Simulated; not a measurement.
All-electron atom: Sb V in [Kr] 4d10 5s1. Method: Dirac Kohn-Sham, BLYP, spin-unpolarised, spherical densities, finite nucleus; Fermi nuclear charge, rms radius 4.6802 fm; computed with a radial shooting solver on a logarithmic mesh with Libxc functionals.

Normalised radial functions P(r) = r R(r) (large component), r in bohr:

r,5p1/2,5p3/2
0.002652,0.0037,0.0018
0.003508,0.0055,0.0030
0.004642,0.0083,0.0051
0.006142,0.0127,0.0085
0.008192,0.0197,0.0143
0.01084,0.0299,0.0231
0.01434,0.0449,0.0365
0.01913,0.0667,0.0568
0.02531,0.0944,0.0835
0.03349,0.1267,0.1161
0.04466,0.1576,0.1496
0.05909,0.1714,0.1692
0.07819,0.1486,0.1554
0.1035,0.0705,0.0873
0.138,-0.0650,-0.0419
0.1826,-0.2024,-0.1839
0.2416,-0.2531,-0.2524
0.3222,-0.1295,-0.1532
0.4263,0.1355,0.0998
0.564,0.3670,0.3462
0.7523,0.3433,0.3610
0.9954,0.0096,0.0611
1.317,-0.4465,-0.3904
1.743,-0.7523,-0.7233
2.324,-0.7355,-0.7439
3.075,-0.4674,-0.4929
4.069,-0.1833,-0.2017
5.427,-0.0373,-0.0431
7.181,-0.0037,-0.0045

5p1/2 (empty): eigenvalue -39.999 eV, 3 radial nodes at r = 0.121, 0.373, 1.00 bohr, <r> = 2.20 bohr, 90 % of the charge inside 3.16 bohr. 5p3/2 (empty): eigenvalue -38.811 eV, 3 radial nodes at r = 0.127, 0.386, 1.04 bohr, <r> = 2.26 bohr, 90 % of the charge inside 3.25 bohr.

The calculation behind this needed 0.18 s (wall time) on one thread (processor not recorded).
